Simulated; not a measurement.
Lv, 116 electrons, occupied as [Rn] 5f14 6d10 7s2 7p4 (a chosen configuration; the ground configuration is not known). Calculated with a radial shooting solver on a logarithmic mesh with Libxc functionals: Dirac Kohn-Sham, LDA (Slater exchange, VWN5 correlation), spin-unpolarised, spherical densities, point nucleus; open shells fill j = l - 1/2 first.

X-ray form factor f0, the Fourier transform of the density (f0(0) = 116):

sin(theta)/lambda (1/angstrom)  f0 (electrons)
0.05                                   114.332
0.1                                    110.146
0.15                                   104.828
0.2                                     99.248
0.25                                    93.801
0.3                                     88.658
0.4                                     79.492
0.5                                     71.740
0.6                                     65.146
0.8                                     54.597
1                                       46.710
1.25                                    39.535
1.5                                     34.288
2                                       26.507

Time and hardware: the run behind this needed 0.32 s on one thread (processor not recorded).
